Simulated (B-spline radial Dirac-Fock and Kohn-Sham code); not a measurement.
These are calculated numbers from an atomic code on a B-spline grid; the model is Dirac-Fock (average of configuration) total-energy differences with a finite nucleus, the Breit interaction including its frequency dependence, and self-energy and vacuum-polarisation corrections. Correlation and solid-state effects are left out.

Question: An atom or ion in its tabulated ground configuration has these computed binding energies (the last is its least bound level). Which is it?

```
level  binding energy (eV)
    K             153580.1
   L3              22981.6
   M2               8106.1
   N1               2797.0
   N3               2134.6
   O2               1007.1
 O6,7                548.3
```

Answer: Lr²⁴⁺: Z = 103 with 79 electrons, [Xe] 4f14 5d10 5f1. The hydrogen-like estimate √(E/Ry) = 106.2 for the K level lies 3.2 above Z (screening lowers it, relativity raises it); the outermost level, at 548.3 eV, fixes the charge.

Question: An atom or ion in its tabulated ground configuration has these computed binding energies (the last is its least bound level). Which is it?

| level | binding energy (eV) |
| --- | --- |
| L2 | 41196.2 |
| L3 | 33499.0 |
| M1 | 17094.4 |

Answer: Db⁹⁴⁺: Z = 105 with 11 electrons, [Ne] 3s1.

Question: Identify the element and charge state from the binding energies below (tabulated ground configuration; the least bound level is included).

```
level  binding energy (eV)
   L1               7987.0
   L2               7556.8
   M1               1975.6
   M2               1791.0
   N3                489.4
   O1                229.5
 N6,7                225.9
```

Answer: Sm¹²⁺: Z = 62 with 50 electrons, [Kr] 4d10 4f2 5s2.

Question: Identify the element and charge state from the binding energies below (tabulated ground configuration; the least bound level is included).

| level | binding energy (eV) |
| --- | --- |
| 1s | 59659.7 |
| 2s | 11875.2 |
| 2p1/2 | 11394.8 |
| 3s | 4165.3 |
| 3p1/2 | 3960.6 |
| 3p3/2 | 3751.6 |
| 3d | 3405.3 |

Answer: Er⁴²⁺: Z = 68 with 26 electrons, [Ar] 3d8. The hydrogen-like estimate √(E/Ry) = 66.2 for the K level lies 1.8 below Z (screening lowers it, relativity raises it); the outermost level, at 3405.3 eV, fixes the charge.

Question: An atom or ion in its tabulated ground configuration has these computed binding energies (the last is its least bound level). Which is it?

| level | binding energy (eV) |
| --- | --- |
| 1s | 26588.5 |
| 2s | 5690.6 |
| 2p1/2 | 5441.8 |
| 2p3/2 | 5277.4 |

Answer: Pd³⁶⁺: Z = 46 with 10 electrons, [He] 2s2 2p6. The hydrogen-like estimate √(E/Ry) = 44.2 for the K level lies 1.8 below Z (screening lowers it, relativity raises it); the outermost level, at 5277.4 eV, fixes the charge.
